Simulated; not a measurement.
Results of a calculation; reference values are marked as such.
Task: Successive ionisation energies (eV) of one element, from differences of total energies of ions in their ground configurations, starting at charge 0: 9.210, 16.996, 25.509, 34.598, 59.665, 71.598, 110.46, 129.47, 149.13, 169.39, 190.21, 211.56, 233.41, 255.74, 278.52, 301.74, 413.68, 440.47, 467.57, 494.95, 522.62, 550.56. Level of theory: scalar-relativistic Kohn-Sham, PBE, spin-unpolarised, spherical densities, point nucleus (a radial shooting solver on a logarithmic mesh with Libxc functionals). Which element is it?

Result: Polonium (Z = 84). The first species listed is Po in [Hg] 6p4, the last Po21+ in [Kr] 4d10 4f14 5s2 5p1.

Time and hardware: 23 timed runs behind this took 0.14 to 0.17 s of wall time each (median 0.15 s), on one thread (processor not recorded).
